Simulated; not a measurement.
Born–Oppenheimer molecular dynamics of ClGaH7NSi (11 atoms, charge 0, multiplicity 1). It starts at the highest image of a converged band. Of that band: The profile has 2 maxima (images 2, 6) with wells between them (image 5): this band takes more than one step, which may be the mechanism or a detour left from its start path. A structure lower than the first end lies on the path between it and the top, so the climb from that side starts below the end, which may itself be a saddle point or a shallow side well. Neighbouring images differ by up to 1.5 eV, so the band resolves the path poorly. A vibrational analysis at the climbing image gives one clearly imaginary mode, 615i cm⁻¹: a first-order saddle point.

Theory: RKS PBE-D4/def2-mTZVP.

```
ensemble                      : NVE (velocity Verlet)
time step                     : 0.5 fs
steps asked                   : 200
starting velocities drawn for : 100 K
seed                          : 3265
```

First frame:

```xyz
11
Properties=species:S:1:pos:R:3
Ga 0.085 0.356 -0.168
Cl -0.169 -0.495 2.262
N 1.813 0.114 -0.773
H 1.986 -0.743 -1.303
H 2.559 0.229 -0.085
H -1.251 -0.024 -0.879
Si 0.053 2.722 0.869
H 1.344 3.156 1.489
H -0.071 3.369 -0.482
H -1.097 3.182 1.707
H -0.074 0.956 1.630
```

**Question.** How far do the bonds stretch over the last three quarters of this one trajectory? (Pairs bonded in most of those frames.)

**Answer.** 
| bond | mean (Å) | spread (Å) | shortest | longest |
| --- | --- | --- | --- | --- |
| Ga1–Cl2 | 2.252 | 0.196 | 2.00 | 2.56 |
| Ga1–N3 | 1.847 | 0.024 | 1.81 | 1.89 |
| Ga1–H6 | 1.571 | 0.024 | 1.53 | 1.61 |
| N3–H4 | 1.024 | 0.019 | 0.99 | 1.06 |
| N3–H5 | 1.022 | 0.013 | 1.00 | 1.04 |
| Si7–H8 | 1.497 | 0.012 | 1.47 | 1.52 |
| Si7–H9 | 1.497 | 0.022 | 1.46 | 1.53 |
| Si7–H10 | 1.494 | 0.006 | 1.48 | 1.51 |
| Si7–H11 | 1.504 | 0.036 | 1.46 | 1.69 |

Pairs bonded in part of these frames only: Ga1–Si7 36 %, Ga1–H11 27 %.

Mean temperature of the second half: 1033 K. The conserved energy stayed within 0.067 meV per atom of its start (net change 0.042 meV per atom), so the integration is sound. The kinetic energy rose, since the run started high on the potential surface and went downhill. It ends in pieces (ClGaH3N + H4Si), so much of that is their flight and rotation, not heat. A run of 0.1 ps of so small a system gives no equilibrium averages. The orbitals stay closed-shell, which can raise the energy where a bond breaks towards radicals; this wasn't checked here.

Run time: 4.1 min on 4 threads of Arm Neoverse V2, on a shared host, peak memory 0.19 GiB.
